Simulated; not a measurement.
Start from `[CH3][Al]([SiH3])[Cl]` and change one atom or group to get `[CH3][Al]([NH2])[Cl]`.

PBE0-D4/def2-TZVP geometries, multiplicity 1. Each molecule was computed in one conformer, which needn't be the lowest.

```
                               property  `[CH3][Al]([SiH3])[Cl]`
HOMO–LUMO gap (ωB97M-V/def2-TZVPP) / eV                     9.64
    HOMO energy (B3LYP/def2-TZVPP) / eV                    -7.35
     HOMO energy (PBE0/def2-TZVPP) / eV                    -7.55
      LUMO energy (PBE/def2-TZVPP) / eV                    -2.34
     LUMO energy (PBE0/def2-TZVPP) / eV                    -1.59
    LUMO energy (B3LYP/def2-TZVPP) / eV                    -1.76
```

Question: What does the change do to each property? (Estimate.)

Answer: Computed: 
```tsv
property	`[CH3][Al]([NH2])[Cl]`	shift
HOMO–LUMO gap (ωB97M-V/def2-TZVPP) / eV	11.43	1.79
HOMO energy (B3LYP/def2-TZVPP) / eV	-7.36	-0.01
HOMO energy (PBE0/def2-TZVPP) / eV	-7.61	-0.06
LUMO energy (PBE/def2-TZVPP) / eV	-0.80	1.54
LUMO energy (PBE0/def2-TZVPP) / eV	-0.01	1.58
LUMO energy (B3LYP/def2-TZVPP) / eV	-0.31	1.45
```

With PBE0 the HOMO falls by 0.06 eV and the LUMO rises by 1.58 eV, so the gap widens by about 1.64 eV. PBE moves the HOMO by 0.23 eV and ωB97M-V by -0.44 eV.

B3LYP here is the variant with VWN-RPA as its local correlation; programs differ in this.

Positive LUMOs are unbound, so they and the gaps depend on the basis.

Wall times of runs on species here (9 to 10 atoms): PBE0-D4/def2-TZVPP single point (2 runs), 1.9 to 3.6 s each; B97M-V/def2-TZVPP single point (2 runs), 4.4 to 11 s each; wB97M-V/def2-TZVPP single point (2 runs), 6.5 to 15 s each; PBE0-D4/def2-TZVP relaxation (2 runs), 13 to 50 s each; PBE0-D4/def2-TZVP vibrational analysis (2 runs), 76 s to 2.3 min each. They ran on 2 threads (processor not recorded). The program was a development build.
